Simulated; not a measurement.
Ionisation ladder of californium, from Cf LXVII to Cf LXXXVIII. Each ion is in the ground configuration listed by NIST, and IE = E(next ion) - E(this ion). Calculated with a radial shooting solver on a logarithmic mesh with Libxc functionals: scalar-relativistic Kohn-Sham, PBE, spin-unpolarised, spherical densities, point nucleus.

| species | configuration | IE, Delta-SCF (eV) | <r> HOMO (bohr) |
|---|---|---|---|
| Cf LXVII | [Ar] 3d10 4s2 4p2 | 4778.9 | 0.274 |
| Cf LXVIII | [Ar] 3d10 4s2 4p1 | 4862.6 | 0.273 |
| Cf LXIX | [Ar] 3d10 4s2 | 5468.5 | 0.259 |
| Cf LXX | [Ar] 3d10 4s1 | 5557.6 | 0.258 |
| Cf LXXI | [Ar] 3d10 | 8838.2 | 0.123 |
| Cf LXXII | [Ar] 3d9 | 9026.4 | 0.123 |
| Cf LXXIII | [Ar] 3d8 | ? | 0.122 |
| Cf LXXIV | [Ar] 3d7 | 9407.1 | 0.121 |
| Cf LXXV | [Ar] 3d6 | 9599.7 | 0.121 |
| Cf LXXVI | [Ar] 3d5 | 9793.6 | 0.120 |
| Cf LXXVII | [Ar] 3d4 | 9988.8 | 0.119 |
| Cf LXXVIII | [Ar] 3d3 | ? | 0.119 |
| Cf LXXIX | [Ar] 3d2 | 10383.3 | 0.118 |
| Cf LXXX | [Ar] 3d1 | 10582.4 | 0.118 |
| Cf LXXXI | [Ar] | ? | 0.131 |
| Cf LXXXII | [Ne] 3s2 3p5 | 11845.8 | 0.130 |
| Cf LXXXIII | [Ne] 3s2 3p4 | 12026.0 | 0.130 |
| Cf LXXXIV | [Ne] 3s2 3p3 | 12206.3 | 0.129 |
| Cf LXXXV | [Ne] 3s2 3p2 | ? | 0.129 |
| Cf LXXXVI | [Ne] 3s2 3p1 | 12566.0 | 0.128 |
| Cf LXXXVII | [Ne] 3s2 | 14166.3 | 0.125 |
| Cf LXXXVIII | [Ne] 3s1 | 14348.4 | 0.125 |

Estimate the withheld Delta-SCF values.

Answer. Cf LXXIII: 9216.0 eV (NIST 9090); Cf LXXVIII: 10185.4 eV (NIST 10330); Cf LXXXI: 11666.0 eV (NIST 11300); Cf LXXXV: 12386.4 eV (NIST 13450).

Beside tabulated values, note that spin-unpolarised runs miss the spin-polarisation part of the exchange energy of open shells, and scalar-relativistic runs lack spin-orbit coupling.

Cost: 23 timed runs behind this took 0.05 to 0.1 s of wall time each (median 0.08 s), on one thread (processor not recorded).
